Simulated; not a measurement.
The numbers below are computed, except where a source is named.
Exchange energies: the exact (Fock) value of the Kohn-Sham orbitals and density-functional approximations, as 100 (|E| - |E exact|)/|E exact|, negative where the magnitude is too small. Species: Lr2+ [Rn] 5f14 7s1; Tm65+ [He] 2s2; Ag37+ [Ne]; Sc6+ [Ne] 3s2 3p3. Level of theory: non-relativistic Kohn-Sham, exchange-only LDA, spin-polarised, spherical densities, point nucleus (a radial shooting solver on a logarithmic mesh with Libxc functionals). Every spin shell is full or empty, so the densities are truly spherical. Functionals are evaluated on that one density, not self-consistently.

exact (hartree): Lr2+ -519.286; Tm65+ -55.8948; Ag37+ -76.9013; Sc6+ -35.2978
LDA: Lr2+ -3.35; Tm65+ -12.36; Ag37+ -8.14; Sc6+ -7.58
B88: Lr2+ +0.09; Tm65+ -0.08; Ag37+ -0.37; Sc6+ 0.00
PBE: Lr2+ -0.30; Tm65+ -0.88; Ag37+ -1.03; Sc6+ -0.54
PW91: Lr2+ +0.07; Tm65+ -0.56; Ag37+ -0.61; Sc6+ -0.12
OPTX: Lr2+ +2.23; Tm65+ 0.00; Ag37+ 0.00; Sc6+ +0.18
B86b: Lr2+ +0.01; Tm65+ -0.03; Ag37+ -0.41; Sc6+ +0.06
APBE: Lr2+ +0.23; Tm65+ +0.65; Ag37+ +0.03; Sc6+ +0.55
r2SCAN: Lr2+ -0.22; Tm65+ -0.58; Ag37+ -0.05; Sc6+ -0.03
TASK: Lr2+ -1.62; Tm65+ -3.54; Ag37+ -2.13; Sc6+ -2.96
MVS: Lr2+ +0.04; Tm65+ -0.82; Ag37+ -0.31; Sc6+ -0.26

Run times: 4 timed runs behind this took 0.05 to 0.33 s of wall time each, on one thread (processor not recorded).
